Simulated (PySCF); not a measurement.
Species: In(H2O)Me3, C3H11InO.
Cartesian coordinates in Å at the PBE0-D3(BJ)/def2-SVP level; atoms count from 1:
```
atom  x, y, z in Å
In1   -0.0922    0.0707   -0.3376
O2     0.1891    0.1307    2.0982
H3     1.1369    0.1272    2.2814
H4    -0.1359   -0.7151    2.4317
C5     2.0703    0.1747   -0.6407
H6     2.3012    0.1719   -1.7181
H7     2.5906   -0.6880   -0.1948
H8     2.4942    1.1009   -0.2208
C9    -1.3243    1.8335   -0.6466
H10   -1.5368    1.9634   -1.7198
H11   -0.8120    2.7410   -0.2932
H12   -2.2863    1.7443   -0.1202
C13   -1.0239   -1.9046   -0.2197
H14   -1.8523   -1.9167    0.5075
H15   -0.2999   -2.6877    0.0552
H16   -1.4531   -2.1801   -1.1964
```

Method: PBE0-D3(BJ)/def2-SVP geometry optimisation, gas phase, def2 core potentials past Kr in PySCF 2.14.0.

Task: Which atoms are bound to In1, and at what distances?

Result: 4 atoms: C9 2.173 Å, C5 2.186 Å, C13 2.187 Å, O2 2.453 Å. The nearest atom not counted as bound is H10, at 2.75 Å.

Task: List the angles at In1.

Result: 
```
     angle  degrees  distance of the outer atoms (Å)
 C5–In1–C9    120.2                             3.78
C9–In1–C13    119.9                             3.77
C5–In1–C13    118.2                             3.75
 O2–In1–C9    100.7                             3.57
 O2–In1–C5     91.3                             3.32
O2–In1–C13     91.0                             3.31
```

Task: Describe the arrangement about In1 in numbers.

Result: Angles from 91.0° to 120.2°; τ4 = (360° − α − β)/141° = 0.85 with α and β the two widest (0 for a square, 1 for a tetrahedron). The In–C distances aren't all alike: 2.173 to 2.187 Å.

Task: What are the other bond lengths?

Result: O2–H3, O2–H4 0.965 Å; C5–H6 and 8 like bonds 1.101 Å.

Task: What are the rotational constants (commonest isotopes, rigid rotor)?

Result: A = 2324, B = 2210, C = 2046 MHz: an asymmetric top.

Point group: near Cs, missed by 0.16 Å at most; the miss may be what the optimiser left on a soft mode. Charge 0, singlet. Not checked by PBE0-D3(BJ)/def2-SVP frequencies.

The PBE0-D3(BJ)/def2-SVP geometry optimisation behind this (16 atoms in its input) needed 2.7 min of wall time on one thread of Arm Neoverse V2, with a peak memory of 0.57 GiB. The host was shared, so the time is rough.
